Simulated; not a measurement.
`C=N[CH](F)[GeH3]` + `O[AsH2]` → `O[AsH][GeH3]` + `C=NCF`  (ligand exchange at a Ge–C bond)

Isolated molecules relaxed with PBE0-D4/def2-TZVP; ΔE leaves out vibrations. CCSD(T)/CBS adds triple-zeta CCSD(T) − MP2 to the extrapolated MP2 energy (def2 sets, frozen cores). Functionals use def2-TZVPP. B3LYP here is the variant with VWN-RPA as its local correlation; programs differ in this. For As, Ge outer-core shells are correlated without core-valence functions, which leaves a few kJ/mol of doubt a bond. Scalar relativity is left out up to krypton. Each species was taken in one conformer, which may not be the lowest.

`C=N[CH](F)[GeH3]`:

Z-matrix (Å, degrees):
```
C
N 1 1.416
Ge 1 1.997 2 109.7
F 1 1.382 2 109.0 3 117.9
H 1 1.100 2 113.1 3 -123.6
C 2 1.261 1 119.2 3 90.9
H 3 1.532 1 108.9 2 54.2
H 3 1.538 1 107.3 2 -65.4
H 3 1.535 1 108.8 2 175.3
H 6 1.088 2 119.0 1 -177.6
H 6 1.098 2 123.7 1 2.3
```

`O[AsH2]`:

```xyz
5

O    -0.557    0.405   -0.872
As    0.553    0.078    0.509
H    -0.308    1.250   -1.254
H    -0.537   -0.361    1.485
H     0.848   -1.373    0.132
```

`O[AsH][GeH3]`:

Cartesian coordinates in Å:
```
O 0.153 -0.508 1.900
As -0.883 0.557 0.863
Ge 0.392 0.183 -1.174
H 0.258 -0.074 2.751
H -1.895 -0.524 0.479
H -0.458 0.637 -2.374
H 0.759 -1.301 -1.325
H 1.674 1.030 -1.119
```

`C=NCF`:

Cartesian coordinates in Å:
```
C -0.542 -1.174 0.172
N -0.403 -0.215 -0.632
C 0.361 0.916 -0.270
F 0.917 0.871 0.999
H -1.137 -2.030 -0.141
H -0.096 -1.196 1.169
H -0.282 1.801 -0.315
H 1.183 1.027 -0.984
```

```json
{"level": "PBE-D4", "ΔE (kJ/mol)": "-79.7", "difference from CCSD(T)/CBS": "-5.3"}
{"level": "r2SCAN-D4", "ΔE (kJ/mol)": "-79.2", "difference from CCSD(T)/CBS": "-4.8"}
{"level": "PBE0-D4", "ΔE (kJ/mol)": "-81.5", "difference from CCSD(T)/CBS": "-7.1"}
{"level": "B3LYP-D4", "ΔE (kJ/mol)": "-79.3", "difference from CCSD(T)/CBS": "-4.9"}
{"level": "ωB97X-V", "ΔE (kJ/mol)": "-75.3", "difference from CCSD(T)/CBS": "-0.9"}
{"level": "PBE", "ΔE (kJ/mol)": "-81.0", "difference from CCSD(T)/CBS": "-6.6"}
{"level": "r2SCAN", "ΔE (kJ/mol)": "-79.8", "difference from CCSD(T)/CBS": "-5.4"}
{"level": "HF/def2-TZVPP", "ΔE (kJ/mol)": "-83.1", "difference from CCSD(T)/CBS": "-8.7"}
{"level": "MP2/def2-TZVPP", "ΔE (kJ/mol)": "-74.6", "difference from CCSD(T)/CBS": "-0.2"}
{"level": "SCS-MP2/def2-TZVPP", "ΔE (kJ/mol)": "-73.6", "difference from CCSD(T)/CBS": "0.8"}
{"level": "CCSD(T)/def2-TZVPP", "ΔE (kJ/mol)": "-73.9", "difference from CCSD(T)/CBS": "0.5"}
{"level": "HF/def2-QZVPP", "ΔE (kJ/mol)": "-82.4", "difference from CCSD(T)/CBS": "-8.0"}
{"level": "MP2/def2-QZVPP", "ΔE (kJ/mol)": "-74.6", "difference from CCSD(T)/CBS": "-0.2"}
{"level": "SCS-MP2/def2-QZVPP", "ΔE (kJ/mol)": "-73.3", "difference from CCSD(T)/CBS": "1.1"}
{"level": "HF/CBS(def2)", "ΔE (kJ/mol)": "-82.3", "difference from CCSD(T)/CBS": "-7.9"}
{"level": "MP2/CBS(def2)", "ΔE (kJ/mol)": "-75.1", "difference from CCSD(T)/CBS": "-0.7"}
{"level": "CCSD(T)/CBS", "ΔE (kJ/mol)": "-74.4", "difference from CCSD(T)/CBS": "0"}
```

Largest T1 diagnostic among the species: 0.012.

In def2-TZVPP, CCSD(T) changes the Hartree–Fock value by +9.2 kJ/mol (the triples alone add +1.2 kJ/mol) and MP2 changes it by +8.5 kJ/mol.

CCSD(T)/CBS has its own doubt, a few kJ/mol and more with outer-core shells, so smaller differences from it don't rank the levels.

Wall times of runs on species here (5 to 11 atoms): PBE-D4/def2-TZVPP single point (4 runs), 1.1 to 1.9 s each; B3LYP-D4/def2-TZVPP single point (4 runs), 1.5 to 3.4 s each; r2SCAN-D4/def2-TZVPP single point (4 runs), 2.2 to 3.7 s each; MP2/def2-QZVPP single point (4 runs), 6.5 to 20 s each; PBE0-D4/def2-TZVP relaxation (4 runs), 8 to 31 s each; PBE0-D4/def2-TZVP vibrational analysis (3 runs), 28 to 84 s each. They ran on 2 to 4 threads of various Arm Neoverse and Intel Xeon processors (where recorded). Some hosts were shared, and the program was a development build.
